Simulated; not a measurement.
Calculated with an electronic-structure code (gas phase, PBE0-D4/def2-TZVP geometries, no zero-point term in ΔE). CCSD(T)/CBS adds triple-zeta CCSD(T) − MP2 to the extrapolated MP2 energy (def2 sets, frozen cores). This one scheme is used for every species. Functionals use def2-TZVPP. B3LYP here is the variant with VWN-RPA as its local correlation; programs differ in this. One conformer a species, not always the lowest. Close contacts that the SMILES don't draw, and that count in the energies: O···Al 2.06 Å in `C[CH]([AlH2])OC=O`.

Reaction (formal exchange of groups at a C–O bond): `C[CH]([AlH2])OC=O` + `CC` → `CC[CH](C)[AlH2]` + `O=CO`

`C[CH]([AlH2])OC=O`:

```xyz
13

C    -0.565   -1.418   -0.813
C    -0.608   -0.032   -0.240
Al   -0.792    0.444    1.652
O     0.766    0.336    0.303
C     1.587    1.130   -0.419
O     1.388    1.481   -1.536
H    -1.574   -1.685   -1.139
H    -0.253   -2.157   -0.072
H     0.096   -1.490   -1.682
H    -0.848    0.720   -0.991
H    -1.021    1.971    2.005
H    -0.642   -0.692    2.745
H     2.466    1.391    0.188
```

`CC`:

Z-matrix (Å, degrees):
```
C
C 1 1.519
H 1 1.093 2 111.4
H 1 1.093 2 111.4 3 120.0
H 1 1.093 2 111.4 3 -120.0
H 2 1.093 1 111.4 3 180.0
H 2 1.093 1 111.4 3 -60.0
H 2 1.093 1 111.4 3 60.0
```

`CC[CH](C)[AlH2]`:

Cartesian coordinates in Å:
```
C -0.855 -0.648 -1.654
C -0.957 0.169 -0.376
C 0.118 -0.207 0.644
C 0.029 0.658 1.899
Al 1.860 -0.083 -0.275
H -0.920 -1.720 -1.447
H -1.638 -0.396 -2.372
H 0.100 -0.471 -2.174
H -1.958 0.042 0.061
H -0.871 1.235 -0.621
H -0.038 -1.256 0.930
H 0.743 0.350 2.669
H 0.222 1.712 1.677
H -0.970 0.606 2.350
H 2.222 1.287 -1.006
H 2.913 -1.277 -0.304
```

`O=CO`:

Cartesian coordinates in Å:
```
O 0.852 -1.023 0.104
C 0.166 -0.083 0.374
O -0.600 0.583 -0.493
H 0.071 0.364 1.373
H -0.489 0.161 -1.359
```

Is it downhill or uphill in electronic energy at CCSD(T)/CBS, and by how much? (Best estimate.)

The program gave: Downhill: ΔE = -27.6 kJ/mol.

What do these levels give: PBE-D4, r2SCAN-D4, B3LYP-D4, ωB97X-V, ωB97M-V, SCS-MP2/def2-TZVPP, CCSD/def2-TZVPP, CCSD(T)/def2-TZVPP, HF/def2-QZVPP, SCS-MP2/def2-QZVPP, HF/CBS(def2), CCSD/CBS(def2)? (Estimate.)

The program gave: PBE-D4 -26.8, r2SCAN-D4 -19.9, B3LYP-D4 -20.4, ωB97X-V -24.2, ωB97M-V -26.8, SCS-MP2/def2-TZVPP -27.1, CCSD/def2-TZVPP -27.8, CCSD(T)/def2-TZVPP -26.6, HF/def2-QZVPP -19.5, SCS-MP2/def2-QZVPP -27.6, HF/CBS(def2) -19.4, CCSD/CBS(def2) -28.8 kJ/mol.

Largest T1 diagnostic among the species: 0.016.

In def2-TZVPP, CCSD(T) changes the Hartree–Fock value by −6.4 kJ/mol (the triples alone add +1.2 kJ/mol) and MP2 changes it by −12.2 kJ/mol. The D4 term adds −3.8 kJ/mol with B3LYP and −2.1 kJ/mol with PBE0; it sums over pairs of atoms, weighted by their polarisabilities, and B3LYP, whose exchange is more repulsive, gets the larger term.

Wall times of runs on species here (5 to 16 atoms): PBE-D4/def2-TZVPP single point (4 runs), 0.75 to 4.2 s each on 2 to 4 threads; B97M-V/def2-TZVPP single point (2 runs), 1.8 to 3.7 s each on 2 threads; B3LYP-D4/def2-TZVPP single point (4 runs), 0.9 to 8.5 s each on 2 to 4 threads; PBE0-D4/def2-TZVP relaxation (4 runs), 2.7 to 55 s each on 2 to 4 threads; MP2/def2-QZVPP single point (2 runs), 27 to 50 s each on 4 threads; CCSD(T)/def2-QZVPP single point (2 runs), 4.8 to 8 min each on 2 threads. They ran on AMD EPYC or Intel Xeon Platinum 8488C (where recorded). Some hosts were shared, so the times are rough. The program was a development build.
